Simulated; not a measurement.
Species: Pu76+. Configuration: [Ne] 3s2 3p5.5 4f0.5 (fractional occupations, a model configuration).

Calculated with a radial shooting solver on a logarithmic mesh with Libxc functionals: scalar-relativistic Kohn-Sham, PBEsol, spin-polarised, spherical densities, finite nucleus; open shells are filled with parallel spins first (spin-orbit coupling, left out, can overturn this in heavy ions); Fermi nuclear charge, rms radius 5.8948 fm.

Energy parts (hartree):
total: -22275.8863
kinetic: 27548.6887
electron-nucleus: -51575.1784
Hartree: 1985.6728
exchange-correlation: -235.0694

Orbitals (lengths in bohr, moments of r in powers of bohr; r(90%) holds 90 % of the orbital's charge):
| orbital | occ. | eigenvalue (hartree) | <1/r> | r(90%) |
|---|---|---|---|---|
| 1s up | 1 | -4737.222 | 127.4 | 0.0245 |
| 1s down | 1 | -4737.128 | 127.4 | 0.0245 |
| 2s up | 1 | -1088.058 | 30.29 | 0.0860 |
| 2s down | 1 | -1087.985 | 30.29 | 0.0860 |
| 2p up | 3 | -940.8800 | 25.02 | 0.0841 |
| 2p down | 3 | -940.7823 | 25.02 | 0.0841 |
| 3s up | 1 | -427.4622 | 11.86 | 0.198 |
| 3s down | 1 | -427.1232 | 11.86 | 0.198 |
| 3p up | 3 | -385.3402 | 10.38 | 0.204 |
| 3p down | 2.5 | -384.9974 | 10.38 | 0.204 |
| 4f up | 0.5 | -188.2008 | 5.045 | 0.326 |
| 4f down | 0 | -187.8398 | 5.044 | 0.326 |

The highest occupied level is 4f up at -5121.2 eV. The density falls to 0.001 e/bohr^3 at r = 0.58 bohr. Spin moment in Bohr magnetons: 1. The spin density at the nucleus is -156.5 e/bohr^3 (1s -101.2, 2s 4.8, 3s -60.1).

Timing: the calculation behind this took 0.13 s on one thread (processor not recorded).
